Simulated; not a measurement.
Reactions of BrFSn, SMILES `[F][Sn][Br]`.

Isolated molecules relaxed with PBE0-D4/def2-TZVP; ΔE leaves out vibrations. CBS: MP2 limit from def2 TZ/QZ plus the TZ coupled-cluster correction, frozen cores. This one scheme is used for every species, atoms too. No spin–orbit coupling; open shells (•) take unrestricted orbitals. Spin–orbit coupling would lower the free atoms: a little for F; clearly for Br; strongly for Sn. def2 core potentials past Kr. Bonds to Br, Sn are less sure, by a few kJ/mol each and by 10 to 20 or more in all where they break to atoms, as the def2 sets lack core-valence functions. Scalar relativity is left out up to krypton. Each species was taken in one conformer, which may not be the lowest.

**Question.** Order these by ΔE at CCSD(T)/CBS, lowest first. (Best estimate.)
A. `[F][Sn][Br]` + NH₃ → `[NH2][Sn][Br]` + H–F
B. `[F][Sn][Br]` + CH₄ → `[CH3][Sn][Br]` + H–F
C. `[F][Sn][Br]` + CH₃OH → `C[O][Sn][Br]` + H–F
D. `[F][Sn][Br]` + H₂O → `[OH][Sn][Br]` + H–F
E. `[F][Sn][Br]` + `CNC` → `C[N](C)[Sn][F]` + HBr
F. `[F][Sn][Br]` + HBr → `[Br][Sn][Br]` + H–F
G. `[F][Sn][Br]` + HCl → `[Cl][Sn][Br]` + H–F
H. `[F][Sn][Br]` → Br• + F• + Sn•

**Answer.** F (-46.0 kJ/mol), G (-30.9 kJ/mol), C (+22.4 kJ/mol), D (+38.6 kJ/mol), A (+54.2 kJ/mol), E (+88.2 kJ/mol), B (+133.1 kJ/mol), H (+874.6 kJ/mol).

Largest T1 diagnostic: 0.017, for `C[N](C)[Sn][F]`.

Wall-clock times of runs on species here (2 to 11 atoms): PBE0-D4/def2-TZVP relaxation (16 runs), 0.65 to 68 s each; PBE0-D4/def2-TZVP vibrational analysis (16 runs), 0.8 s to 3.2 min each. They ran on 2 to 4 threads of various AMD EPYC and Arm Neoverse processors (where recorded). Some hosts were shared, so the times are rough. The program was a development build.
